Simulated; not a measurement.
Program: an electronic-structure code. Geometries: PBE0-D4/def2-TZVP. ΔE: electronic, gas phase. CBS: MP2 limit from def2 TZ/QZ plus the TZ coupled-cluster correction, frozen cores. This one scheme is used for every species. Functionals use def2-TZVPP. HSE06 is defined as in plane-wave codes. Elements past krypton have def2 core potentials. For In outer-core shells are correlated without core-valence functions, which leaves a few kJ/mol of doubt a bond. One conformer a species, not always the lowest.

Consider the redistribution: `C[O][In]([F])[SH]` + `NB(S)S` → `C[O][In]([NH2])[F]` + `SB(S)S`.

Q: Is it downhill or uphill in electronic energy at CCSD(T)/CBS, and by how much? (Best estimate.)

A: the program gave: Uphill: ΔE = +1.17 eV.

Q: What do these levels give: PBE0-D4, HSE06-D4, BHLYP-D4, ωB97M-V, PBE-QIDH, PBE, PBE0, r2SCANh, CCSD/def2-SVP, MP2/def2-TZVPP, HF/CBS(def2), MP2/CBS(def2)? (Estimate.)

A: the program gave: PBE0-D4 1.23, HSE06-D4 1.23, BHLYP-D4 1.32, ωB97M-V 1.26, PBE-QIDH 1.23, PBE 1.18, PBE0 1.25, r2SCANh 1.25, CCSD/def2-SVP 1.31, MP2/def2-TZVPP 1.15, HF/CBS(def2) 1.45, MP2/CBS(def2) 1.14 eV.

Largest T1 diagnostic among the species: 0.016.

The D4 term adds −0.03 eV with B3LYP and −0.02 eV with PBE0; it sums over pairs of atoms, weighted by their polarisabilities, and B3LYP, whose exchange is more repulsive, gets the larger term. Leaving LDA and LC-ωPBE aside and taking each functional with its dispersion term where it has one, the values, not all of them listed here, spread over 0.20 eV, from revPBE-D4 to BHLYP-D4. LDA lies +0.05 eV from PBE without D4.

B3LYP here is the variant with VWN-RPA as its local correlation; programs differ in this.

Wall-clock times of runs on species here (7 to 10 atoms): revPBE-D4/def2-TZVPP single point (4 runs), 1.7 to 2.5 s each on 2 to 4 threads; PBE0-D4/def2-TZVP vibrational analysis (4 runs), 86 s to 2 min each on 2 to 4 threads, plus one NVIDIA H100 GPU for one of the runs. They ran on AMD EPYC 7R13 or Intel Xeon at 2.8 GHz (where recorded). Some hosts and some GPUs were shared with other jobs. The program was a development build.
